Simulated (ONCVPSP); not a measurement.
# Pm (Z = 61): ONCV pseudisation with LDA (Perdew-Wang 92), scalar-relativistic reference atom.

Input for ONCVPSP 4.0.1:

```
# ATOM AND REFERENCE CONFIGURATION
# atsym  z   nc   nv     iexc    psfile
  Pm 61.00    9    5  -001012      upf
#
#   n    l    f
    1    0    2.00
    2    0    2.00
    2    1    6.00
    3    0    2.00
    3    1    6.00
    3    2   10.00
    4    0    2.00
    4    1    6.00
    4    2   10.00
    4    3    4.00
    5    0    2.00
    5    1    6.00
    5    2    1.00
    6    0    2.00
#
# PSEUDOPOTENTIAL AND OPTIMIZATION
# lmax
    3
#
#   l,   rc,      ep,       ncon, nbas, qcut
    0    2.20    0.00    4    6    6.40
    1    2.05    0.00    4    8    6.60
    2    2.30    0.00    3    7    4.50
    3    1.10    0.00    3    8   17.30
#
# LOCAL POTENTIAL
# lloc, lpopt,  rc(5),   dvloc0
    4    5    0.95    6.00
#
# VANDERBILT-KLEINMAN-BYLANDER PROJECTORs
# l, nproj, debl
    0    2    2.30
    1    2    2.10
    2    2    1.00
    3    2    3.90
#
# MODEL CORE CHARGE
# icmod, fcfact, rcfact
    3    2.25    1.75
#
# LOG DERIVATIVE ANALYSIS
# epsh1, epsh2, depsh
   -3.00    5.00    0.02
#
# OUTPUT GRID
# rlmax, drl
    6.00    0.01
#
# TEST CONFIGURATIONS
# ncnf
    4
# nvcnf
#   n    l    f
    5
    4    3    5.00
    5    0    2.00
    5    1    6.00
    5    2    0.00
    6    0    2.00
#
    5
    4    3    5.00
    5    0    2.00
    5    1    6.00
    5    2    0.00
    6    0    1.00
#
    5
    4    3    5.00
    5    0    2.00
    5    1    6.00
    5    2    0.00
    6    0    0.00
#
    6
    4    3    5.00
    5    0    2.00
    5    1    6.00
    5    2    0.00
    6    0    1.00
    6    1    1.00
#
```

Command:

```bash
oncvpsp.x < Pm.dat > Pm.out
```

Resulting log (shortened: citation, most of the input echo, consistency checks and plot data are left out):

```
ONCVPSP  (Optimized Norm-Conservinng Vanderbilt PSeudopotential)
scalar-relativistic version 4.0.1

test_data: must have ncon+3 <= nbas <= ncon+5, l=   0
 for nproj=2
ERROR: test_data found   1 ERROR; stopping
```

The run stopped because the input breaks a rule of the program on the basis size: nbas must lie between ncon + 3 and ncon + 5.

The run took about 0.02 s on one core of a shared server CPU.
